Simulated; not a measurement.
Results of a calculation; reference values are marked as such.
Species: Ac X. Configuration: [Hg]. Level of theory: scalar-relativistic Kohn-Sham, BLYP, spin-polarised, spherical densities, finite nucleus; Fermi nuclear charge, rms radius 5.6697 fm (a radial shooting solver on a logarithmic mesh with Libxc functionals).

Normalised radial functions P(r) = r R(r), r in bohr:

```
   r/bohr * 5p, o 5d (the largest magnitude, 1.33, reaches the edge; | marks zero, & curves that meet)
 0.001535                             &
 0.001773                             &
 0.002031                             &
 0.002346                             &
 0.002709                             &
 0.003129                             o*
 0.003613                             o*
 0.004173                             o*
 0.004781                             o*
 0.005521                             o*
 0.006377                             o *
 0.007364                             o *
 0.008505                             o  *
 0.009822                             o  *
  0.01125                             o   *
    0.013                             o   *
  0.01501                             |o   *
  0.01733                             |o    *
  0.02002                             |o     *
  0.02293                             |o     *
  0.02649                             | o     *
  0.03059                             | o     *
  0.03533                             |  o    *
   0.0408                             |   o  *
  0.04712                             |    &
  0.05398                             |  *  o
  0.06234                             *       o
    0.072                          *  |        o
  0.08315                      *      |        o
  0.09603                    *        |        o
   0.1109                  *          |       o
   0.1271                   *         |     o
   0.1467                      *      |  o
   0.1695                           *o|
   0.1957                       o     |   *
    0.226                   o         |         *
    0.259                o            |              *
   0.2991                o            |              *
   0.3454                  o          |           *
   0.3989                       o     |   *
   0.4606                       *     |o
    0.532             *               |        o
   0.6095      *                      |               o
   0.7039  *                          |                     o
   0.8129  *                          |                       o
   0.9388      *                      |                       o
    1.084            *                |                    o
    1.252                  *          |               o
    1.435                      *      |           o
    1.657                          *  |      o
    1.913                            *|   o
     2.21                             * o
    2.552                             *o
    2.947                             &
    3.377                             &
      3.9                             &
    4.504                             &
```

5p: eigenvalue -285.01 eV, 3 radial nodes at r = 0.0623, 0.179, 0.426 bohr, <r> = 0.800 bohr, 90 % of the charge inside 1.14 bohr. 5d: eigenvalue -188.66 eV, 2 radial nodes at r = 0.163, 0.451 bohr, <r> = 0.940 bohr, 90 % of the charge inside 1.36 bohr.

Time and hardware: the calculation behind this needed 0.42 s on one thread (processor not recorded).
